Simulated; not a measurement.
The numbers below are computed, except where a source is named.
Ionisation ladder of protactinium, from Pa44+ to Pa65+. Each ion is in the ground configuration listed by NIST, and IE = E(next ion) - E(this ion). Level of theory: non-relativistic Kohn-Sham, PBE, spin-polarised, spherical densities, point nucleus; open shells are filled with parallel spins first (spin-orbit coupling, left out, can overturn this in heavy ions); relativity is left out, which matters for an element this heavy (a radial shooting solver on a logarithmic mesh with Libxc functionals).

species      configuration  E (hartree)  IE, Delta-SCF (eV)  -e(HOMO) (eV)     HOMO  <r> HOMO (bohr)  IE, NIST (eV)       kind  error (eV)
Pa44+        [Kr] 4d10 4f1  -23797.2689              2144.6         2107.5    4f up            0.301           2130     theory       +14.6
Pa45+            [Kr] 4d10  -23718.4555              2495.9         2461.8       4d            0.327           2483     theory       +12.9
Pa46+             [Kr] 4d9  -23626.7331              2564.2         2530.0  4d down            0.325           2550     theory       +14.2
Pa47+             [Kr] 4d8  -23532.4992              2632.9         2598.5  4d down            0.324           2620     theory       +12.9
Pa48+             [Kr] 4d7  -23435.7411              2701.9         2667.4  4d down            0.322           2696     theory        +5.9
Pa49+             [Kr] 4d6  -23336.4483              2771.1         2736.5  4d down            0.320           2766     theory        +5.1
Pa50+             [Kr] 4d5  -23234.6134              2858.7         2823.1    4d up            0.318           2837     theory       +21.7
Pa51+             [Kr] 4d4  -23129.5580              2930.1         2894.3    4d up            0.316           2968     theory       -37.9
Pa52+             [Kr] 4d3  -23021.8788              3001.8         2965.9    4d up            0.315           3040     theory       -38.2
Pa53+             [Kr] 4d2  -22911.5637              3073.8         3037.8    4d up            0.313           3119     theory       -45.2
Pa54+             [Kr] 4d1  -22798.6026              3146.0         3109.9    4d up            0.311           3193     theory       -47.0
Pa55+                 [Kr]  -22682.9887              3423.0         3388.7       4p            0.324           3488     theory       -65.0
Pa56+    [Ar] 3d10 4s2 4p5  -22557.1945              3491.3         3457.3  4p down            0.323           3558     theory       -66.7
Pa57+    [Ar] 3d10 4s2 4p4  -22428.8924              3558.7         3525.2  4p down            0.321           3637     theory       -78.3
Pa58+    [Ar] 3d10 4s2 4p3  -22298.1120              3646.1         3611.2    4p up            0.320           3709     theory       -62.9
Pa59+    [Ar] 3d10 4s2 4p2  -22164.1201              3715.6         3681.0    4p up            0.319           4077     theory      -361.4
Pa60+    [Ar] 3d10 4s2 4p1  -22027.5743              3784.2         3750.1    4p up            0.317           4161     theory      -376.8
Pa61+        [Ar] 3d10 4s2  -21888.5063              3964.9         3931.6       4s            0.322           4370     theory      -405.1
Pa62+        [Ar] 3d10 4s1  -21742.8000              4039.8         4006.3    4s up            0.321           4454  semi-emp.      -414.2
Pa63+            [Ar] 3d10  -21594.3402              7207.3         7125.9       3d            0.138           7181     theory       +26.3
Pa64+             [Ar] 3d9  -21329.4765              7370.7         7288.8  3d down            0.137           7341     theory       +29.7
Pa65+             [Ar] 3d8  -21058.6096              7534.8         7452.6  3d down            0.137           7510     theory       +24.8

Reference values: NIST Atomic Spectra Database (exp. = measured, semi-emp. = semi-empirical, theory = theoretical value adopted there). The ionisation energy per charge of the ion left behind rises most, in proportion, at Pa63+ ([Ar] 3d10), from 64.124 to 112.61 eV. Relativity is left out here, which matters for elements this heavy. Open shells are spherical and high-spin; term and fine-structure splittings are not resolved.

Time and hardware: 23 timed runs behind this took 0.11 to 0.17 s of wall time each (median 0.15 s), on one thread (processor not recorded).
